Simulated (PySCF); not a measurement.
## Nuclear repulsion and electron count by hand

System: HO2 (SMILES [O]O), doublet, at a GFN2-xTB geometry. Level: CCSD(T)/6-31G** in PySCF. Sums are taken with unrounded values, so a last digit can differ.

Coordinates (Å):

```
atom         x         y         z
----  --------  --------  --------
O1     0.06735   0.70545  -0.04079
O2     0.02833  -0.59600  -0.02036
H3    -0.76542  -0.87560   0.48919
```

**Question.** Work out the nuclear repulsion energy and the numbers of alpha and beta electrons.

**Answer.** In atomic units each pair adds Z_i Z_j / r_ij, with r in bohr (1 bohr = 0.529177 Å).
| pair | r (Å) | r (bohr) | Z_i Z_j | term (Eh) |
|---|---|---|---|---|
| O1-O2 | 1.3022 | 2.4608 | 64 | 26.0078 |
| O1-H3 | 1.8639 | 3.5223 | 8 | 2.2713 |
| O2-H3 | 0.9838 | 1.8591 | 8 | 4.3031 |
The sum is 32.5822 Eh; PySCF gives 32.5822 Eh. The atomic numbers add up to 17, so at charge +0 there are 17 electrons; multiplicity 2 means 1 unpaired, so 9 alpha and 8 beta.
